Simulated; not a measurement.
Geometry (Å), basis def2-SVP:
```xyz
9

C     -1.89251    -0.24898     0.15829
C     -0.77498    -1.02860     0.19296
C      0.59694    -0.69798     0.05745
C      1.07104     0.59259    -0.15205
N      1.47414     1.67736    -0.32844
H     -1.83611     0.82275     0.00640
H     -2.87553    -0.68571     0.28303
H     -0.94700    -2.09498     0.35169
H      1.33669    -1.48574     0.11797
```

Output of a run of the program:

```
WARN dft: RAYON_NUM_THREADS=4 ignored (pool sized by the plan → 4); use --threads N
Functional definition: PBE0
integrals: 0.03 GiB planned
1036 factors; their error is unknown
mean field: 0.28 GiB planned
mean field evaluation 1: about -5687.6421 eV, gradient 3.8e1 eV
mean field evaluation 2: about -5684.2034 eV, gradient 5.6e1 eV
mean field evaluation 4: about -5691.2178 eV, gradient 2.6e0 eV
mean field evaluation 8: about -5691.2271 eV, gradient 2.6e-1 eV
mean field evaluation 16: about -5691.2273 eV, gradient 6.4e-5 eV
mean field -5691.22725534 eV, -209.1487439812 hartree, gradient 6.4e-5 eV, S^2 0.000000; 0 other end points of the search recorded, 0 dependent functions left out
reference -5691.22727512 eV, -209.1487447083 hartree; 18, 18 occupied and 72, 72 virtual orbitals, 1036 factors
Total energy: -5691.22727512 eV, -209.1487447083 hartree
```

Task: Write an input that produces this run.

Result: One answer among several that fit: 
Input:
```yaml
crystal:
  periodic: [false, false, false]
  atoms:
    - {symbol: C, position_ang: [-1.89250856, -0.24898190, 0.15829436]}
    - {symbol: C, position_ang: [-0.77498054, -1.02860056, 0.19296365]}
    - {symbol: C, position_ang: [0.59694303, -0.69797606, 0.05745118]}
    - {symbol: C, position_ang: [1.07104325, 0.59258622, -0.15204584]}
    - {symbol: N, position_ang: [1.47413724, 1.67735991, -0.32843774]}
    - {symbol: H, position_ang: [-1.83610857, 0.82274702, 0.00639728]}
    - {symbol: H, position_ang: [-2.87552666, -0.68570982, 0.28302589]}
    - {symbol: H, position_ang: [-0.94699913, -2.09498305, 0.35168856]}
    - {symbol: H, position_ang: [1.33669064, -1.48573980, 0.11797233]}
basis:
  gaussian:
    orbitals: def2-SVP
hamiltonian:
  xc: {name: PBE0}
total_charge: -1
```
